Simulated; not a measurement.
Input (wB97M-V/def2-TZVPD):

Input:
```yaml
crystal:
  periodic: [false, false, false]
  atoms:
    - {symbol: C, position_ang: [-1.95801932, 0.18285664, 0.38525923]}
    - {symbol: C, position_ang: [-0.69479984, 0.60548378, -0.25057466]}
    - {symbol: C, position_ang: [0.53306484, -0.12471395, -0.05151133]}
    - {symbol: O, position_ang: [0.65649707, -1.12473274, 0.63059536]}
    - {symbol: O, position_ang: [1.58427789, 0.42631052, -0.72147723]}
    - {symbol: H, position_ang: [-2.35644705, 0.97667557, 1.02777498]}
    - {symbol: H, position_ang: [-1.81268154, -0.71582245, 0.98147414]}
    - {symbol: H, position_ang: [-2.72983195, -0.00911014, -0.36896537]}
    - {symbol: H, position_ang: [-0.66378600, 1.48166985, -0.88476697]}
    - {symbol: H, position_ang: [2.35507267, -0.12779394, -0.52750141]}
basis:
  gaussian:
    orbitals: def2-TZVPD
hamiltonian:
  xc: {name: wB97M-V}
magnetization: {spin_polarized: true, initial_magnetization: 1}
output: {forces: true}
```

End of the output:

```
integrals: 0.19 GiB planned
1145 factors; their error is unknown
integrals: 0.22 GiB planned
425 factors; integrals over basis functions are off by at most 1.7e-5 eV
mean field: 2.49 GiB planned
mean field evaluation 1: about -7280.1048 eV, gradient 4.1e1 eV
mean field evaluation 2: about -7280.5500 eV, gradient 4.2e1 eV
mean field evaluation 4: about -7286.0604 eV, gradient 2.3e0 eV
mean field evaluation 8: about -7286.0968 eV, gradient 1.1e-1 eV
mean field evaluation 16: about -7286.0815 eV, gradient 1.1e-3 eV
mean field -7286.08147307 eV, -267.7585554521 hartree, gradient 5.5e-5 eV, S^2 0.756848; 0 other end points of the search recorded, 0 dependent functions left out
the calculation of the forces begins
reference -7286.08153866 eV, -267.7585578623 hartree; 20, 19 occupied and 216, 217 virtual orbitals, 1145 factors
Total energy: -7286.08153866 eV, -267.7585578623 hartree
Atom 0 at    -1.958019     0.182857     0.385259 Å, force    -0.038134    -0.017745     0.022527 eV/Å
Atom 1 at    -0.694800     0.605484    -0.250575 Å, force    -0.038623     0.051285    -0.025199 eV/Å
Atom 2 at     0.533065    -0.124714    -0.051511 Å, force     0.155809    -0.134212     0.054445 eV/Å
Atom 3 at     0.656497    -1.124733     0.630595 Å, force    -0.023908     0.213559    -0.145891 eV/Å
Atom 4 at     1.584278     0.426311    -0.721477 Å, force    -0.088894    -0.095910     0.092496 eV/Å
Atom 5 at    -2.356447     0.976676     1.027775 Å, force     0.033480    -0.029097    -0.027716 eV/Å
Atom 6 at    -1.812682    -0.715822     0.981474 Å, force     0.007636     0.016761    -0.013880 eV/Å
Atom 7 at    -2.729832    -0.009110    -0.368965 Å, force     0.046338     0.005557     0.022535 eV/Å
Atom 8 at    -0.663786     1.481670    -0.884767 Å, force     0.021512    -0.030701     0.016357 eV/Å
Atom 9 at     2.355073    -0.127794    -0.527501 Å, force    -0.075216     0.020503     0.004326 eV/Å
Dipole moment:    -0.203033     0.304739    -0.163598 e Å
```

It need not be the lowest isomer of its formula.
